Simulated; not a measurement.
Sg I, configuration [Rn] 5f12 6d6 7s1.5 7p0.5 (fractional occupations, a model configuration).

Method: scalar-relativistic Kohn-Sham, r2SCAN, spin-polarised, spherical densities, finite nucleus; open shells are filled with parallel spins first (spin-orbit coupling, left out, can overturn this in heavy ions); meta-GGA in the generalised Kohn-Sham scheme; Fermi nuclear charge, rms radius 5.97 fm (estimated from 0.836 A^(1/3) + 0.57 fm); computed with a radial shooting solver on a logarithmic mesh with Libxc functionals.

Energy parts (eV):
part                       energy
total                 -1100896.62
kinetic                1394862.65
electron-nucleus      -2876982.16
Hartree                 397908.38
exchange-correlation    -16685.50

Orbitals (lengths in bohr, moments of r in powers of bohr; <r^-3> diverges for s and p1/2):
| orbital | occ. | eigenvalue (eV) | <r^-3> |
|---|---|---|---|
| 1s up | 1 | -165885.0 | - |
| 1s down | 1 | -165885.0 | - |
| 2s up | 1 | -32936.06 | - |
| 2s down | 1 | -32935.89 | - |
| 2p up | 3 | -25671.51 | 89270 |
| 2p down | 3 | -25671.35 | 89270 |
| 3s up | 1 | -8713.563 | - |
| 3s down | 1 | -8712.924 | - |
| 3p up | 3 | -6752.797 | 22980 |
| 3p down | 3 | -6752.086 | 22980 |
| 3d up | 5 | -5414.803 | 2177 |
| 3d down | 5 | -5414.178 | 2177 |
| 4s up | 1 | -2425.041 | - |
| 4s down | 1 | -2424.655 | - |
| 4p up | 3 | -1787.308 | 6510 |
| 4p down | 3 | -1787.084 | 6507 |
| 4d up | 5 | -1275.054 | 577.6 |
| 4d down | 5 | -1274.736 | 577.3 |
| 4f up | 7 | -778.7267 | 134.5 |
| 4f down | 7 | -778.1096 | 134.5 |
| 5s up | 1 | -601.3885 | - |
| 5s down | 1 | -599.5290 | - |
| 5p up | 3 | -394.1411 | 1752 |
| 5p down | 3 | -391.8462 | 1757 |
| 5d up | 5 | -211.9794 | 135.7 |
| 5d down | 5 | -209.5159 | 135.9 |
| 5f up | 7 | -43.1349 | 21.05 |
| 5f down | 5 | -40.5649 | 21.13 |
| 6s up | 1 | -101.9195 | - |
| 6s down | 1 | -99.4811 | - |
| 6p up | 3 | -48.8731 | 314.3 |
| 6p down | 3 | -45.8158 | 322.7 |
| 6d up | 5 | -7.6960 | 12.15 |
| 6d down | 1 | -4.2357 | 11.68 |
| 7s up | 1 | -9.3898 | - |
| 7s down | 0.5 | -6.3241 | - |
| 7p up | 0.5 | -1.8131 | 21.84 |

The highest occupied level is 7p up at -1.813 eV. The density falls to 0.001 e/bohr^3 at r = 4.76 bohr. Summed over all electrons, <r^2> = 90.77 bohr^2, which gives a Langevin (diamagnetic) susceptibility term of -71.9 x 10^-6 cm^3/mol. The spin density at the nucleus is 412.9 e/bohr^3 (1s 1.9, 2s -12.1, 3s -33.4, 4s 61.5, 5s -105.7, 6s -53.9, 7s 554.5).

Time and hardware: the run behind this took 0.31 s of wall time on one thread of AMD EPYC 7R43. The host was shared with other jobs.
